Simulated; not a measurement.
Values are calculated unless marked as measured or tabulated.
Pb27+, configuration [Kr] 4d10 4f9.

Level of theory: Dirac Kohn-Sham, exchange-only PBE, spin-unpolarised, spherical densities, finite nucleus; open shells fill j = l - 1/2 first; Fermi nuclear charge, rms radius 5.5012 fm (a radial shooting solver on a logarithmic mesh with Libxc functionals).

Energy parts (hartree):
| part | energy |
|---|---|
| total | -20583.1144 |
| kinetic | 23984.1696 |
| electron-nucleus | -50373.4693 |
| Hartree | 6159.9983 |
| exchange | -353.8130 |

Orbitals (lengths in bohr, moments of r in powers of bohr):
| orbital | occ. | eigenvalue (hartree) | <r^2> | small-component weight |
|---|---|---|---|---|
| 1s1/2 | 2 | -3261.964 | 0.0003575 | 9.78e-02 |
| 2s1/2 | 2 | -608.2240 | 0.005365 | 2.26e-02 |
| 2p1/2 | 2 | -585.6099 | 0.003773 | 2.27e-02 |
| 2p3/2 | 4 | -505.1222 | 0.004955 | 1.99e-02 |
| 3s1/2 | 2 | -169.0306 | 0.03465 | 7.62e-03 |
| 3p1/2 | 2 | -158.7886 | 0.03146 | 7.57e-03 |
| 3p3/2 | 4 | -140.7597 | 0.03772 | 6.78e-03 |
| 3d3/2 | 4 | -123.8633 | 0.02874 | 6.66e-03 |
| 3d5/2 | 6 | -120.0222 | 0.03043 | 6.45e-03 |
| 4s1/2 | 2 | -60.17106 | 0.1588 | 2.77e-03 |
| 4p1/2 | 2 | -55.69783 | 0.1594 | 2.68e-03 |
| 4p3/2 | 4 | -50.96439 | 0.1857 | 2.40e-03 |
| 4d3/2 | 4 | -43.64903 | 0.1858 | 2.23e-03 |
| 4d5/2 | 6 | -42.72252 | 0.1939 | 2.16e-03 |
| 4f5/2 | 6 | -33.33126 | 0.1824 | 1.87e-03 |
| 4f7/2 | 3 | -33.09536 | 0.1859 | 1.84e-03 |

The highest occupied level is 4f7/2 at -900.57 eV. Summed over all electrons, <r^2> = 5.557 bohr^2, which gives a Langevin (diamagnetic) susceptibility term of -4.4 x 10^-6 cm^3/mol. The electron density at the nucleus is 2.733e+06 e/bohr^3.

Run time: the calculation behind this took 0.11 s (wall time) on one thread (processor not recorded).
